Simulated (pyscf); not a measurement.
**`[S][Ga]([Cl])[Cl]`, doublet**

Gas-phase minimum from PySCF at ωB97X-D3(BJ)/def2-SVP, one conformer. Other isomers of •S–Ga(Cl)–Cl were not searched in full and may lie lower. 

```
Ga
Cl 1 2.1238
Cl 1 2.1238 2 119.02
S 1 2.1689 2 120.49 3 179.98
```
Charge 0, spin multiplicity 2.

Properties at ωB97X-D3(BJ)/def2-SVP:

| Item | Result |
|---|---|
| Harmonic wavenumbers, unscaled | 101, 126, 138, 381, 477, 478 cm⁻¹ |
| Zero-point energy | 2.4 kcal/mol |
| Rotational symmetry number | 2 |
| Entropy of this conformer at 298 K and 1 atm, rigid rotor and harmonic oscillator, modes under 100 cm⁻¹ raised to 100 | 341.7 J/(mol K) |
| Dipole moment | 0.79 D |
| Spin expectation value S2 | 0.753 |

Single-point totals, which compare only within one level (frozen core for MP2 and CC):

```
level                   total energy (hartree)
----------------------  ----------------------
ωB97X-D3(BJ)/def2-TZVP             -3243.57734
PBE/def2-TZVP                      -3242.75685
r²SCAN/def2-TZVP                   -3243.50137
B3LYP-D3(BJ)/def2-TZVP             -3243.69726
PBE0-D3(BJ)/def2-TZVP              -3242.90772
M06-2X/def2-TZVP                   -3243.54993
ωB97M-D3(BJ)/def2-TZVP             -3243.76958
UHF/def2-TZVPP                     -3239.95968
MP2/def2-TZVPP                     -3240.68304
CCSD/def2-TZVPP                    -3240.72606
CCSD(T)/def2-TZVPP                 -3240.76060
```

The CCSD(T) − MP2 part came from the unnamed code, without density fitting, on the same reference. The frozen core leaves the outer d or s,p core shells of the metals and heavy elements correlated in the MP2 and CC values, and def2-TZVPP describes them poorly, so these totals are far from the basis limit. Elements up to Kr have no core potential and no relativistic terms here.
